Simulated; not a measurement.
Reaction (ligand exchange at a Ti–O bond): `[CH3][Ti-]1([Cl])([Cl])[O]C=CC=[O+]1` + HCl → `[CH3][Ti]([Cl])([Cl])[Cl]` + `O=C/C=C\O`

Gas-phase electronic energies from the program, PBE0-D4/def2-TZVP geometries. CBS: MP2 limit from def2 TZ/QZ plus the TZ coupled-cluster correction, frozen cores. This one scheme is used for every species. DFT in def2-TZVPP. B3LYP here is the variant with VWN-RPA as its local correlation; programs differ in this. HSE06 is defined as in plane-wave codes. For Ti outer-core shells are correlated without core-valence functions, which leaves a few kJ/mol of doubt a bond. Scalar relativity is left out up to krypton. One conformer a species, not always the lowest.

Task: Is it downhill or uphill in electronic energy at CCSD(T)/CBS, and by how much? (Best estimate.)

Result: the program gave: Uphill: ΔE = +0.22 eV.

Task: What do these levels give: PBE0-D4, r2SCAN0-D4, PBE-QIDH, PBE, r2SCAN, B3LYP, HSE06, BHLYP, RPA@PBE/def2-TZVPP, MP2/def2-TZVPP, CCSD/def2-TZVPP, MP2/CBS(def2)? (Estimate.)

Result: the program gave: PBE0-D4 0.08, r2SCAN0-D4 0.14, PBE-QIDH 0.08, PBE -0.07, r2SCAN 0.08, B3LYP 0.00, HSE06 -0.02, BHLYP 0.13, RPA@PBE/def2-TZVPP 0.22, MP2/def2-TZVPP 0.07, CCSD/def2-TZVPP 0.25, MP2/CBS(def2) 0.07 eV.

Task: What do rigid-rotor, harmonic-oscillator terms from PBE0-D4/def2-TZVP frequencies (298.15 K, 1 bar) make of the CCSD(T)/CBS value? (Estimate.)

Result: the program gave: ΔZPE = +0.10 eV, ΔH = +0.29 eV, ΔS = 25 J/(mol·K), ΔG = +0.21 eV.

Largest T1 diagnostic among the species: 0.023, so the coupled-cluster value is less sure than usual.

At CCSD(T), def2-SVP lies +0.18 eV from the extrapolated value and def2-TZVPP +0.01 eV. Leaving LDA and LC-ωPBE aside and taking each functional with its dispersion term where it has one, the values, not all of them listed here, spread over 0.22 eV, from PBE-D4 to BHLYP-D4. LDA lies +0.16 eV from PBE without D4. The D4 term adds +0.14 eV with B3LYP and +0.08 eV with PBE0; it sums over pairs of atoms, weighted by their polarisabilities, and B3LYP, whose exchange is more repulsive, gets the larger term.

Wall-clock times of runs on species here (2 to 15 atoms): PBE-D4/def2-TZVPP single point (4 runs), 0.25 to 12 s each on 2 to 5 threads, plus one NVIDIA H100 GPU for one of the runs; PBE0-D4/def2-TZVP vibrational analysis (4 runs), 1.5 s to 4.3 min each on 2 to 5 threads, plus one NVIDIA H100 GPU for one of the runs. They ran on AMD EPYC 7R13 or AMD EPYC 7R43 (where recorded). Some hosts and some GPUs were shared, so the times are rough. The program was a development build.
